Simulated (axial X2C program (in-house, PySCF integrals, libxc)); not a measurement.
## Which molecule has these constants?

All values come from calculations with an in-house relativistic program for diatomic molecules, spin-free (one-electron X2C) or two-component (2c: spin–orbit coupling with atomic mean-field Coulomb and Gaunt terms, which also bring small scalar terms), in Dyall basis sets with cores contracted in-house; open shells are unrestricted.

A two-component PBE0 calculation in a Dyall 3-zeta basis gave Re = 2.047 Å, ωe = 521.7 cm⁻¹, Ω = 1/2.

**Question.** Which molecule is it?
A. LiAt⁺
B. AtC⁺
C. AtF⁺
D. BeAt⁺
E. AtN⁺

**Answer.** E. The others have LiAt⁺ 2.811 Å and 284.8 cm⁻¹ (Ω = 3/2); AtF⁺ 1.966 Å and 620.5 cm⁻¹ (Ω = 3/2); BeAt⁺ 2.200 Å and 598.7 cm⁻¹ (Ω = 0); AtC⁺ 2.022 Å and 725.0 cm⁻¹ (Ω = 0).

Each entry is the lowest single determinant of a limited PBE0 search at one distance. De goes to single-determinant-based atoms at the same level (for ions the charge split of lowest energy) and is withheld (n/a) where an atom does not fit its ground term or J level. Main or longest-lived isotopes. One determinant is a doubtful description, or other states lie close, for AtN⁺; these need not be ground states, and all values refer to the states named. The functionals have no current term, which raises determinants with orbital currents. Where the atoms have a lower orbital projection than the molecule, De at mean-field level may be about a tenth of an eV too small.

Cost: 5 timed runs behind this (inputs of 2 atoms) took 5.1 to 15 s of wall time each (median 9.3 s), on one thread of various AMD EPYC and Arm Neoverse processors (where recorded). Some hosts were shared with other jobs.
